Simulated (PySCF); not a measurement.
A geometry optimisation, step by step.

Species: C2H3BN2.
Bonds: C1–N2 (triple), N2–B3, B3–C4, C4–N5 (triple). Hydrogens: H6 on C1; H7, H8 on B3.
Bond orders are those of one Lewis drawing.

Computed by this run: PySCF, PBE0-D3(BJ)/def2-SVP geometry optimisation, gas phase; density fitting, grid level 1; the optimiser is geomeTRIC in internal coordinates, started from a GFN2-xTB structure with every atom displaced at random (about 0.01 Å). The frame can shift and turn from step to step; on so coarse a grid that alone can change the energy by a few meV, and forces under 0.02 eV/Å are noise.

Step 0: E = -5766.1729 eV, largest atomic force 4.318 eV/Å
```
atom  x, y, z in Å  |  force x, y, z in eV/Å
C1      1.883    0.094   -0.357   -3.899  -1.002   1.096
N2      0.796   -0.190   -0.051    4.133   0.733  -1.014
B3     -0.584   -0.517    0.315   -0.286   0.177   0.636
C4     -1.378    0.726   -0.101   -1.421   0.928  -0.316
N5     -2.059    1.615   -0.412    0.280  -0.074   0.050
H6      2.834    0.398   -0.648    1.671   0.450  -0.474
H7     -0.574   -0.670    1.503   -0.093  -0.218   0.500
H8     -0.864   -1.475   -0.300   -0.385  -0.993  -0.478
```

Step 1: E = -5766.3142 eV, largest atomic force 1.802 eV/Å
```
atom  x, y, z in Å  |  force x, y, z in eV/Å
C1      1.825    0.249   -0.418    1.758   0.167  -0.358
N2      0.869   -0.237   -0.040   -1.164   0.168   0.109
B3     -0.571   -0.583    0.350   -0.226  -0.233   0.097
C4     -1.420    0.675   -0.076    0.189  -0.342   0.103
N5     -2.018    1.610   -0.402   -0.211   0.297  -0.089
H6      2.792    0.625   -0.747   -0.302  -0.003   0.047
H7     -0.563   -0.767    1.552   -0.023  -0.050   0.052
H8     -0.858   -1.590   -0.274   -0.020  -0.004   0.040
```

Step 2: E = -5766.3576 eV, largest atomic force 0.655 eV/Å
```
atom  x, y, z in Å  |  force x, y, z in eV/Å
C1      1.869    0.237   -0.421   -0.077  -0.475   0.234
N2      0.870   -0.199   -0.058    0.118   0.577  -0.287
B3     -0.574   -0.567    0.343   -0.088  -0.132   0.074
C4     -1.457    0.672   -0.068    0.034   0.001  -0.015
N5     -2.085    1.595   -0.382   -0.012  -0.023   0.021
H6      2.843    0.583   -0.737   -0.033   0.065  -0.026
H7     -0.558   -0.761    1.545    0.031  -0.007   0.003
H8     -0.853   -1.578   -0.276    0.028  -0.005  -0.004
```

Step 3: E = -5766.3830 eV, largest atomic force 0.586 eV/Å
```
atom  x, y, z in Å  |  force x, y, z in eV/Å
C1      1.904    0.213   -0.418   -0.437  -0.321   0.221
N2      0.864   -0.144   -0.084    0.237   0.282  -0.171
B3     -0.576   -0.542    0.332    0.056  -0.046   0.033
C4     -1.499    0.670   -0.059   -0.062   0.125  -0.043
N5     -2.168    1.572   -0.354    0.071  -0.126   0.047
H6      2.892    0.520   -0.720    0.084   0.060  -0.042
H7     -0.532   -0.747    1.533    0.028   0.025  -0.017
H8     -0.830   -1.560   -0.286    0.024   0.002  -0.028
```

Step 4: E = -5766.3896 eV, largest atomic force 0.146 eV/Å
```
atom  x, y, z in Å  |  force x, y, z in eV/Å
C1      1.918    0.195   -0.412   -0.131  -0.048   0.044
N2      0.858   -0.109   -0.100    0.017   0.004  -0.006
B3     -0.574   -0.526    0.324    0.088   0.005  -0.008
C4     -1.526    0.668   -0.053   -0.028   0.045  -0.011
N5     -2.222    1.553   -0.333    0.019  -0.041   0.013
H6      2.918    0.478   -0.706    0.030   0.013  -0.011
H7     -0.507   -0.731    1.523    0.003   0.018  -0.004
H8     -0.809   -1.546   -0.299    0.001   0.005  -0.017
```

Step 5: E = -5766.3900 eV, largest atomic force 0.059 eV/Å
```
atom  x, y, z in Å  |  force x, y, z in eV/Å
C1      1.918    0.192   -0.411   -0.015  -0.001   0.003
N2      0.857   -0.107   -0.101   -0.033  -0.018   0.013
B3     -0.572   -0.524    0.323    0.057   0.009  -0.012
C4     -1.529    0.667   -0.052    0.000   0.009  -0.002
N5     -2.230    1.549   -0.329   -0.004  -0.008   0.003
H6      2.920    0.474   -0.704    0.003   0.001  -0.001
H7     -0.503   -0.727    1.522   -0.003   0.005   0.001
H8     -0.805   -1.543   -0.302   -0.004   0.002  -0.006
```

Step 6: E = -5766.3901 eV, largest atomic force 0.036 eV/Å
```
atom  x, y, z in Å  |  force x, y, z in eV/Å
C1      1.918    0.192   -0.411    0.027   0.012  -0.009
N2      0.857   -0.106   -0.101   -0.032  -0.012   0.011
B3     -0.570   -0.523    0.322    0.017   0.006  -0.007
C4     -1.529    0.666   -0.052    0.010  -0.003   0.001
N5     -2.235    1.545   -0.327   -0.010   0.004  -0.001
H6      2.920    0.475   -0.704   -0.006  -0.002   0.002
H7     -0.502   -0.725    1.521   -0.003  -0.003   0.002
H8     -0.803   -1.542   -0.305   -0.003  -0.001   0.002
```

Step 7: E = -5766.3902 eV, largest atomic force under 0.02 eV/Å
```
atom  x, y, z in Å  |  force x, y, z in eV/Å
C1      1.918    0.194   -0.411    0.015   0.006  -0.005
N2      0.857   -0.106   -0.101   -0.010  -0.003   0.004
B3     -0.569   -0.523    0.321   -0.001   0.003  -0.002
C4     -1.529    0.666   -0.052    0.007  -0.003   0.000
N5     -2.237    1.542   -0.327   -0.006   0.002  -0.001
H6      2.919    0.477   -0.703   -0.004  -0.001   0.001
H7     -0.501   -0.726    1.521   -0.001  -0.003   0.001
H8     -0.802   -1.542   -0.305   -0.001  -0.001   0.003
```

Question: Summarise the path.

Answer: The energy falls by 5.01 kcal/mol from step 0 to step 7; nine tenths of that is first reached at step 3. It falls at every step. The largest force goes from 4.318 to under 0.02 eV/Å. Among the bonds N2–B3 changes most, from 1.465 to 1.544 Å; the atoms move by 0.082 Å rms after alignment.

Question: Follow the three bonds and two angles with the largest change from start to end.

Answer: 
| step | E above end (kcal/mol) | largest force (eV/Å) | N2–B3 (Å) | B3–H8 (Å) | B3–C4 (Å) | B3–C4–N5 (°) | N2–B3–C4 (°) |
| --- | --- | --- | --- | --- | --- | --- | --- |
| 0 | 5.01 | 4.318 | 1.465 | 1.173 | 1.532 | 175.3 | 103.9 |
| 1 | 1.75 | 1.802 | 1.532 | 1.219 | 1.576 | 178.5 | 104.9 |
| 2 | 0.75 | 0.655 | 1.543 | 1.218 | 1.575 | 178.7 | 105.6 |
| 3 | 0.17 | 0.586 | 1.551 | 1.218 | 1.573 | 179.2 | 106.3 |
| 4 | 0.01 | 0.146 | 1.550 | 1.218 | 1.572 | 179.6 | 106.8 |
| 5 | 0.00 | 0.059 | 1.548 | 1.219 | 1.573 | 179.7 | 107.0 |
| 6 | 0.00 | 0.036 | 1.545 | 1.219 | 1.573 | 179.9 | 107.1 |
| 7 | 0.00 | under 0.02 | 1.544 | 1.219 | 1.573 | 180.0 | 107.2 |

The cost below is that of the whole optimisation. The run took 14 s on one thread of an Arm Neoverse V2, no GPU, shared host, and the process peaked at 0.35 GiB of memory.
